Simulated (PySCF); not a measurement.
Bonding in `C=C(C)[Si@@H](C#C[SiH3])SC`

Compound: C₆H₁₂SSi₂.
SMILES with atom numbers: `[CH2:1]=[C:2]([CH3:3])[Si@@H:4]([C:5]#[C:6][SiH3:7])[S:8][CH3:9]` (hydrogens: H10, H11 on C1; H12, H13, H14 on C3; H15 on Si4; H16, H17, H18 on Si7; H19, H20, H21 on C9)

Structure used (PBE0-D3(BJ)/def2-SVP), in Å, numbered top down from 1:
```xyz
21
C6H12SSi2 angstrom
C     -0.785   -1.810   -0.723
C     -1.314   -1.203    0.349
C     -2.716   -1.454    0.825
Si    -0.316    0.077    1.289
C      1.376    0.175    0.578
C      2.493    0.278    0.084
Si     4.173    0.436   -0.638
S     -1.271    1.990    1.166
C     -1.242    2.206   -0.644
H     -1.361   -2.541   -1.305
H      0.238   -1.608   -1.057
H     -2.718   -1.876    1.844
H     -3.285   -0.511    0.879
H     -3.253   -2.151    0.164
H     -0.243   -0.219    2.749
H      4.434   -0.721   -1.543
H      5.184    0.452    0.457
H      4.260    1.705   -1.418
H     -1.739    1.368   -1.154
H     -0.210    2.301   -1.009
H     -1.788    3.134   -0.861
```

Bond orders from the PBE0/pcSseg-1 density (PySCF). One conformer (not necessarily the lowest) at the PBE0-D3(BJ)/def2-SVP geometry, without solvent, vibrations or thermal averaging.

Q: Where do the orders between heavy atoms depart from those drawn in the SMILES?

A: The largest departure is 0.528, at C5–C6 (drawn triple, 2.472). Drawn single, order below 0.88: C2–Si4 (0.846). Drawn double or triple, more than 0.30 short of the drawn order: C5–C6 (2.472).

Q: Set the Mayer orders of the bonds beside their lengths.

A: 
| bond | drawn as | length (Å) | Mayer order |
| --- | --- | --- | --- |
| C1–C2 | double | 1.341 | 1.957 |
| C2–C3 | single | 1.501 | 1.046 |
| C2–Si4 | single | 1.875 | 0.846 |
| Si4–C5 | single | 1.839 | 0.923 |
| C5–C6 | triple | 1.225 | 2.472 |
| C6–Si7 | single | 1.835 | 0.977 |
| Si4–S8 | single | 2.142 | 0.980 |
| S8–C9 | single | 1.823 | 0.991 |
| C1–H10 | single | 1.097 | 0.946 |
| C1–H11 | single | 1.095 | 0.940 |
| C3–H12 | single | 1.103 | 0.948 |
| C3–H13 | single | 1.103 | 0.943 |
| C3–H14 | single | 1.101 | 0.961 |
| Si4–H15 | single | 1.490 | 0.941 |
| Si7–H16 | single | 1.492 | 0.931 |
| Si7–H17 | single | 1.491 | 0.934 |
| Si7–H18 | single | 1.492 | 0.932 |
| C9–H19 | single | 1.099 | 0.941 |
| C9–H20 | single | 1.099 | 0.944 |
| C9–H21 | single | 1.098 | 0.957 |

Bonds between the same two heavy elements. C–C: lowest C2–C3 (1.046, 1.501 Å), highest C5–C6 (2.472, 1.225 Å). C–Si: lowest C2–Si4 (0.846, 1.875 Å), highest C6–Si7 (0.977, 1.835 Å).

Q: Sum the orders of all bonds at each heavy atom with more than one neighbour and set the sums beside the valence in the SMILES.

A: C1 3.843 (drawn 4), C2 3.849 (drawn 4), C3 3.898 (drawn 4), Si4 3.690 (drawn 4), C5 3.395 (drawn 4), C6 3.449 (drawn 4), Si7 3.774 (drawn 4), S8 1.971 (drawn 2), C9 3.833 (drawn 4). Orders between atoms that aren't bonded are not in these sums.

The Mayer order sums products of elements of PS (density times overlap matrix) between the two atoms' basis functions, so it depends on the basis set.

The PBE0/pcSseg-1 NMR shielding run behind this (21 atoms in its input) took 99 s of wall time on one thread of Arm Neoverse N1, with a peak memory of 1.2 GiB. The host was shared with other jobs, which can slow a run.
